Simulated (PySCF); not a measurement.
**Vertical ionisation of several complexes**

Computed with PySCF 2.14.0, BP86, def2-SVP on the ligands and scalar-relativistic core potentials on the metal (def2; Stuttgart 1997 for actinides; CRENBL for Ra), no spin-orbit coupling, vacuum. One electron is taken off at the relaxed geometry; the lower of the one or two spin states computed is given. Charges are Mulliken's.

The compounds:

```tsv
compound	state	point group	M–first ligand (Å)
[Tl(CCH)2]−	singlet	C2v	2.446
[PbCl5]−	singlet	C4v	2.547
[PbF5]−	singlet	C2v	2.085
[BiO3]−	singlet	D3h	2.000
[TaO2Cl2]−	singlet	C2v	1.773
[HfO(OH)3]−	singlet	nearly C3v	1.835
```

(1) Order them by vertical ionisation energy, lowest first.
A. [PbF5]−
B. [PbCl5]−
C. [HfO(OH)3]−
D. [BiO3]−
E. [Tl(CCH)2]−
F. [TaO2Cl2]−

(2) What are the other results?

One start shape was tried for each compound. Distances are means of the shortest metal–ligand contacts. Open shells may have lower solutions than those found. Unstable modes were found for [PbCl5]−. Where the spin on M lies well between 0 and 1 the hole is shared, which such functionals overdo.

Results:

(1) E (3.27 eV), D (3.84 eV), C (4.68 eV), F (4.92 eV), B (5.26 eV), A (6.47 eV).

(2) 
```csv
compound,ionisation energy (eV),−ε(HOMO) (eV),state after,change of charge on M (e),spin on M after (e)
[Tl(CCH)2]−,3.27,0.70,doublet,0.49,0.36
[PbCl5]−,5.26,2.68,doublet,0.05,-0.03
[PbF5]−,6.47,3.08,doublet,0.16,-0.04
[BiO3]−,3.84,0.50,doublet,0.33,-0.12
[TaO2Cl2]−,4.92,1.58,doublet,0.27,-0.15
[HfO(OH)3]−,4.68,0.97,doublet,0.27,-0.08
```

Run times: 18 timed runs behind this (inputs of 4 to 8 atoms) took 3 s to 3.4 min of wall time each (median 26 s), on 2 threads of various Arm Neoverse and Intel Xeon processors. The hosts were shared, so the times are rough.
